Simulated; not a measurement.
All-electron atom: Np V in [Rn] 5f3. Method: scalar-relativistic Kohn-Sham, BP86, spin-polarised, spherical densities, point nucleus; open shells are filled with parallel spins first (spin-orbit coupling, left out, can overturn this in heavy ions); computed with a radial shooting solver on a logarithmic mesh with Libxc functionals.

Normalised radial functions P(r) = r R(r), r in bohr:

r           6p up  5f down
0.002439   0.0098   0.0000
0.003279   0.0155   0.0000
0.004443   0.0247   0.0000
0.006022   0.0386   0.0000
0.008096   0.0584   0.0001
0.01097    0.0861   0.0002
0.01487    0.1204   0.0006
0.02015    0.1551   0.0016
0.0271     0.1752   0.0044
0.03672    0.1571   0.0118
0.04977    0.0738   0.0298
0.06692   -0.0691   0.0677
0.09069   -0.2125   0.1420
0.1229    -0.2181   0.2596
0.1666    -0.0001   0.3969
0.224      0.2807   0.4739
0.3035     0.2869   0.3814
0.4113    -0.1168   0.0541
0.553     -0.4859  -0.4067
0.7495    -0.2939  -0.8092
1.016      0.3837  -0.9460
1.377      0.8855  -0.8123
1.851      0.8330  -0.5477
2.508      0.4457  -0.2759
3.4        0.1314  -0.0951
4.571      0.0204  -0.0210
6.195      0.0012  -0.0023

6p up: eigenvalue -60.236 eV, 4 radial nodes at r = 0.0586, 0.167, 0.383, 0.864 bohr, <r> = 1.69 bohr, 90 % of the charge inside 2.40 bohr. 5f down (empty): eigenvalue -40.569 eV, 1 radial node at r = 0.427 bohr, <r> = 1.28 bohr, 90 % of the charge inside 2.01 bohr.

Cost: the calculation behind this took 0.44 s of wall time on one thread (processor not recorded).
